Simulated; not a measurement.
`C[SiH2]C(F)BF` + `OC(F)(F)F` → `C[SiH2]OC(F)(F)F` + `FBCF`  (ligand exchange at the Si–C bond)

Isolated molecules relaxed with PBE0-D4/def2-TZVP; ΔE leaves out vibrations. CCSD(T)/CBS adds triple-zeta CCSD(T) − MP2 to the extrapolated MP2 energy (def2 sets, frozen cores). Functionals use def2-TZVPP. B3LYP here is the variant with VWN-RPA as its local correlation; programs differ in this. Each species was taken in one conformer, which may not be the lowest.

`C[SiH2]C(F)BF`:

Cartesian coordinates in Å:
```
C 1.692 -0.412 -0.656
Si 0.456 0.927 -0.253
C -1.301 0.177 -0.072
F -2.222 1.230 -0.048
B -1.413 -0.722 1.188
F -0.709 -1.848 1.219
H 1.721 -1.170 0.129
H 1.442 -0.906 -1.597
H 2.692 0.016 -0.754
H 0.369 1.942 -1.335
H 0.810 1.613 1.018
H -1.471 -0.409 -0.988
H -2.066 -0.437 2.149
```

`OC(F)(F)F`:

```xyz
6

O    -0.929   -0.500    0.278
C     0.258    0.101    0.115
F     1.049   -0.560   -0.741
F     0.863    0.160    1.286
F     0.135    1.346   -0.365
H    -1.377   -0.547   -0.574
```

`C[SiH2]OC(F)(F)F`:

```xyz
12

C    -0.035   -1.612   -0.876
Si    0.528    0.152   -0.883
O     0.683    0.727    0.695
C    -0.280    1.204    1.468
F     0.100    1.185    2.740
F    -1.416    0.485    1.372
F    -0.599    2.466    1.158
H     0.650   -2.238   -0.300
H    -0.069   -1.996   -1.899
H    -1.034   -1.703   -0.444
H    -0.422    1.033   -1.604
H     1.895    0.299   -1.428
```

`FBCF`:

Z-matrix (Å, degrees):
```
C
B 1 1.564
F 1 1.381 2 114.5
H 1 1.100 2 109.5 3 122.4
H 1 1.100 2 109.5 3 -122.4
F 2 1.316 1 120.9 3 -0.0
H 2 1.200 1 120.7 3 -180.0
```

```tsv
level	ΔE (kJ/mol)	difference from CCSD(T)/CBS
PBE-D4	-86.1	15.1
r2SCAN-D4	-97.8	3.4
PBE0-D4	-91.7	9.5
B3LYP-D4	-102.1	-0.9
ωB97X-V	-100.7	0.5
PBE	-87.5	13.7
PBE0	-92.9	8.3
B3LYP	-104.5	-3.3
HF/def2-TZVPP	-121.7	-20.5
SCS-MP2/def2-TZVPP	-106.4	-5.2
CCSD/def2-TZVPP	-103.5	-2.3
CCSD(T)/def2-TZVPP	-100.2	1.0
SCS-MP2/def2-QZVPP	-107.6	-6.4
HF/CBS(def2)	-124.0	-22.8
MP2/CBS(def2)	-103.7	-2.5
CCSD/CBS(def2)	-104.5	-3.3
CCSD(T)/CBS	-101.2	0
```

Largest T1 diagnostic among the species: 0.012.

In def2-TZVPP, CCSD(T) changes the Hartree–Fock value by +21.5 kJ/mol (the triples alone add +3.3 kJ/mol) and MP2 changes it by +19.0 kJ/mol. From PBE to PBE0 (25 % exact exchange), in def2-TZVPP and without D4, ΔE moves by −5.4 kJ/mol.

CCSD(T)/CBS has its own doubt, a few kJ/mol and more with outer-core shells, so smaller differences from it don't rank the levels.

Wall-clock times of runs on species here (6 to 13 atoms): PBE-D4/def2-TZVPP single point (4 runs), 1.4 to 7 s each on 2 threads, plus one NVIDIA H100 GPU for 2 of the runs; r2SCAN-D4/def2-TZVPP single point (4 runs), 2.7 to 9 s each on 2 threads, plus one NVIDIA H100 GPU for 2 of the runs; MP2/def2-QZVPP single point (4 runs), 8 to 14 s each on 2 threads, plus one NVIDIA H100 GPU for 2 of the runs; PBE0-D4/def2-TZVP vibrational analysis (2 runs), 57 to 60 s each on 2 threads. They ran on AMD EPYC 7R13 or Arm Neoverse V1 (where recorded). Some hosts and some GPUs were shared, and the program was a development build.
